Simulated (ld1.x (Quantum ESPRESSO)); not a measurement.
**Building the TM semilocal potential for Os (PBE, scalar-relativistic).**

* Element: osmium (Os)
* Generator: ld1.x (Quantum ESPRESSO) 7.5
* Type: norm-conserving Troullier–Martins (semilocal form)
* Functional: PBE
* Relativity: scalar-relativistic
* Frozen core: [Kr] 4d10
* Valence charge: 30
* Reference configuration: 4f14 5s2 5p6 5d6 6s1 6p0 (charge +1)
* Partial waves: 5s (bound): rc 1.60 bohr; 5p (bound): rc 1.65 bohr; 5d (bound): rc 1.80 bohr; 4f (bound): rc 0.90 bohr
* Local potential: the f channel
* Core correction: Bessel-smoothed model core inside 0.40 bohr

Occupied shells without a wave of their own: 6s. They enter only through the test configuration that unscreens the potential, and ld1.x also counts them in the model core charge.

Results:

- Largest excitation error: -5413 meV (all-electron minus pseudo) for 4f14 5s2 5p6 5d4 6s0 6p0, out of 7 test configurations

A Bessel basis up to 400 Ry misses an occupied level by 0.10 Ry, so cutoffs and ghosts were not judged. The potential misses its own reference levels by up to 2.6 eV, so it is not fit for use. ld1.x takes every shell without a wave as core, so the model core holds the 6s electrons as well and exchange and correlation see them twice. This cancels in the reference configuration, but the file is broken for other ones, and its errors say nothing about a proper core correction.

Generation and tests took about 3.6 s on one core of a shared server CPU.
